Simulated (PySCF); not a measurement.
Species: C7H12BN.
InChI=1S/C7H12BN/c1-7-2-4-8(6-9)5-3-7/h7H,2-5H2,1H3

The closed-shell ground state was solved at several levels (PySCF, density fitting, gas phase, non-relativistic). Isolated species at its PBE0-D3(BJ)/def2-SVP geometry (one conformer only).

| level | basis functions | total energy (Eh) | HOMO (eV) | LUMO (eV) | gap (eV) | dipole (D) |
| --- | --- | --- | --- | --- | --- | --- |
| PBE0/pcSseg-1 | 213 | -353.1082 | -8.39 | -2.09 | 6.30 | 3.92 |
| CAM-B3LYP/pcSseg-1 | 213 | -353.3421 | -9.79 | -0.94 | 8.85 | 3.89 |

Q: What might PBE0/def2-SVPD (276 basis functions) give for the same quantities?

A: Total energy -352.9153 Eh, HOMO -8.38 eV, LUMO -2.11 eV, gap 6.27 eV, dipole 4.03 D.

Q: Over all these levels, which gives the widest orbital gap and which the narrowest?

A: CAM-B3LYP/pcSseg-1 (range-separated hybrid) has the widest, 8.85 eV, and PBE0/def2-SVPD (global hybrid, 25 % exact exchange) the narrowest, 6.27 eV. Functional and basis both differ between the two, so the spread mixes both effects.

Q: How far do the dipole and the HOMO energy spread over the levels?

A: The dipole runs from 3.89 to 4.03 D (mean 3.95 D) and the HOMO from -9.79 to -8.38 eV.

Wall-clock times with 21 atoms in the input: PBE0/pcSseg-1 NMR shielding, 28 s; CAM-B3LYP/pcSseg-1 NMR shielding, 37 s; TDDFT PBE0/def2-SVPD, 5.4 min. They ran on one thread of Intel Xeon 6975P-C. The times give a sense of scale, and aren't a controlled comparison. The hosts were shared, so the times are rough.
